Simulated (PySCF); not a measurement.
Several species in one continuum solvent.

Computed with PySCF at CAM-B3LYP/def2-SVPD, non-relativistic, each on one gas-phase PBE0-D3(BJ)/def2-SVP geometry that isn't relaxed in the solvent. The solvent is an IEF-PCM continuum (cavity from Bondi-type radii × 1.2). Only the electrostatic response of the medium enters.

**Question.** Order them by E(solvent) − E(gas) in dimethylsulfoxide (ε = 46.83), most negative first (kcal/mol).
A. `[CH2:1]=[CH:2][O:3][C:4](=[CH2:5])[CH2:6][SiH3:7]` with C1–C2–O3–C4 -151°, C2–O3–C4–C5 21°, O3–C4–C6–Si7 69°
B. `O=[N+]([O-])c1ccc(F)cc1`
C. `[SiH3:1][NH:2][CH2:3][CH:4]1[CH2:5][CH2:6]1` with Si1–N2–C3–C4 144°, N2–C3–C4–C5 -150°

**Answer.** B (-6.4), A (-3.2), C (-2.7).

```csv
SMILES,charge,ΔE (kcal/mol),polarisation term (kcal/mol),HOMO shift (eV),dipole gas (D),dipole solvent (D),atoms,"lowest singlet, gas (eV)","lowest singlet, solvent (eV)"
O=[N+]([O-])c1ccc(F)cc1,0,-6.4,-7.4,+0.29,3.24,4.20,14,4.10,4.22
C=COC(=C)C[SiH3],0,-3.2,-3.6,+0.02,0.63,0.98,17,6.10,5.98
[SiH3]NCC1CC1,0,-2.7,-3.0,+0.07,1.22,1.55,17,5.96,6.03
```

The polarisation term is half the interaction of the solute with the induced surface charges. Singlets are vertical TDDFT energies (frozen core, non-equilibrium response), the lowest in each medium.

Run times: 6 timed runs behind this (TDDFT CAM-B3LYP/def2-SVPD; inputs of 14 to 17 atoms) needed 44 to 72 s of wall time each (median 57 s), on one thread of Arm Neoverse V1 (where recorded). Some hosts were shared with other jobs.
